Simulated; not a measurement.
Values are calculated unless marked as measured or tabulated.
Bi+, 82 electrons, occupied as [Hg] 6p1.5 7s0.5 (fractional occupations, a model configuration).

Code: a radial shooting solver on a logarithmic mesh with Libxc functionals. Model: scalar-relativistic Kohn-Sham, PBE, spin-polarised, spherical densities, point nucleus; open shells are filled with parallel spins first (spin-orbit coupling, left out, can overturn this in heavy ions).

Energy parts (hartree):
total: -21530.3760
kinetic: 24431.9727
electron-nucleus: -53800.4513
Hartree: 8232.3710
exchange-correlation: -394.2684

Orbitals (lengths in bohr, moments of r in powers of bohr; r(90%) holds 90 % of the orbital's charge):
orbital  occ.  eigenvalue (hartree)      <r^2>  r(90%)
1s up       1             -3333.123  0.0003459  0.0290
1s down     1             -3333.123  0.0003459  0.0290
2s up       1             -599.1614   0.005240   0.103
2s down     1             -599.1611   0.005240   0.103
2p up       3             -512.4488   0.004486  0.0988
2p down     3             -512.4482   0.004486  0.0988
3s up       1             -144.9089    0.03368   0.252
3s down     1             -144.9084    0.03368   0.252
3p up       3             -120.1429    0.03501   0.260
3p down     3             -120.1423    0.03501   0.260
3d up       5             -95.30852    0.02902   0.244
3d down     5             -95.30802    0.02902   0.244
4s up       1             -33.54415     0.1603   0.540
4s down     1             -33.54330     0.1603   0.540
4p up       3             -25.43201     0.1841   0.583
4p down     3             -25.43109     0.1841   0.583
4d up       5             -16.17110     0.2059   0.628
4d down     5             -16.17005     0.2059   0.628
5s up       1              -6.16526     0.7731    1.18
5s down     1              -6.16282     0.7730    1.18
4f up       7              -5.97436     0.2322   0.698
4f down     7              -5.97316     0.2321   0.698
5p up       3              -3.88939      1.013    1.37
5p down     3              -3.88678      1.012    1.36
5d up       5              -1.36274      1.758    1.86
5d down     5              -1.35425      1.733    1.84
6s up       1              -0.88616      5.001    3.05
6s down     1              -0.84751      4.929    3.03
6p up     1.5              -0.48612      8.479    4.02
6p down     0              -0.44015      8.470    4.03
7s up     0.5              -0.21500      32.11    7.68
6d up       0              -0.15888      28.83    7.59
7p up       0              -0.13829      54.97    10.0

The highest occupied level is 7s up at -5.850 eV. The configuration is held as typed, so some empty levels lie below it. Spin moment in Bohr magnetons: 2. Summed over all electrons, <r^2> = 71.12 bohr^2, which gives a Langevin (diamagnetic) susceptibility term of -56.3 x 10^-6 cm^3/mol. The density falls to 0.001 e/bohr^3 at r = 4.51 bohr.

Time and hardware: the run behind this needed 0.47 s (wall time) on one thread (processor not recorded).
